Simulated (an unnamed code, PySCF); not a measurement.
1-butanol (C4H10O), SMILES C(C)CCO. Atoms are numbered in the order given.

```xyz
15

C     -2.5122    -0.1156     0.1281
C     -1.1790    -0.0574    -0.6003
C      0.0150     0.0034     0.3399
C      1.3460     0.0604    -0.3773
O      2.3700     0.1134     0.5805
H     -2.5727    -1.0033     0.7780
H     -3.3582    -0.1587    -0.5745
H     -2.6552     0.7693     0.7687
H     -1.1627     0.8209    -1.2701
H     -1.0807    -0.9378    -1.2604
H     -0.0615     0.8866     0.9975
H      0.0197    -0.8750     1.0083
H      1.3629     0.9476    -1.0448
H      1.4447    -0.8295    -1.0340
H      3.2138     0.1498     0.1217
```

Coordinates come from a PBE0-D3(BJ)/def2-SVP optimisation. One conformer was computed; it need not be the lowest.

Two levels are set side by side: PBE-D3(BJ)/def2-SVP (unnamed code) and PBE0-D3(BJ)/def2-SVP (unnamed code). Each level has its own optimised geometry; the coordinates shown are those of the second. Frequencies come from the Hessian of PySCF at each geometry. Differences are taken from unrounded values.

| quantity | PBE0-D3(BJ) |
|---|---|
| mean bond length (Å) | 1.204 |
| bond C1–C2 (Å) | 1.520 |
| bond C2–C3 (Å) | 1.521 |
| bond C3–C4 (Å) | 1.513 |
| bond C4–O5 (Å) | 1.403 |
| bond C1–H6 (Å) | 1.102 |
| bond C1–H7 (Å) | 1.101 |
| bond C1–H8 (Å) | 1.102 |
| bond C2–H9 (Å) | 1.105 |
| bond C2–H10 (Å) | 1.105 |
| bond C3–H11 (Å) | 1.104 |
| bond C3–H12 (Å) | 1.104 |
| bond C4–H13 (Å) | 1.110 |
| bond C4–H14 (Å) | 1.110 |
| bond O5–H15 (Å) | 0.961 |
| highest harmonic wavenumber (cm⁻¹) | 3902 |
| mean harmonic wavenumber (cm⁻¹) | 1549 |
| zero-point energy (kcal/mol) | 86.36 |

Problem. What does PBE-D3(BJ) give, and how far is it from PBE0-D3(BJ)? (Estimate from the structure and the level; the computed values follow.)

Solution. 
```csv
quantity,PBE-D3(BJ),PBE-D3(BJ) minus PBE0-D3(BJ)
mean bond length (Å),1.214,0.009
bond C1–C2 (Å),1.529,0.009
bond C2–C3 (Å),1.530,0.009
bond C3–C4 (Å),1.522,0.009
bond C4–O5 (Å),1.417,0.014
bond C1–H6 (Å),1.110,0.008
bond C1–H7 (Å),1.109,0.008
bond C1–H8 (Å),1.110,0.008
bond C2–H9 (Å),1.113,0.008
bond C2–H10 (Å),1.113,0.008
bond C3–H11 (Å),1.112,0.008
bond C3–H12 (Å),1.112,0.008
bond C4–H13 (Å),1.120,0.010
bond C4–H14 (Å),1.120,0.010
bond O5–H15 (Å),0.973,0.012
highest harmonic wavenumber (cm⁻¹),3723,-179
mean harmonic wavenumber (cm⁻¹),1497,-52
zero-point energy (kcal/mol),83.46,-2.90
```

Exact exchange shortens and stiffens bonds; PBE has none. Differences between two approximate levels are no errors against the true value.
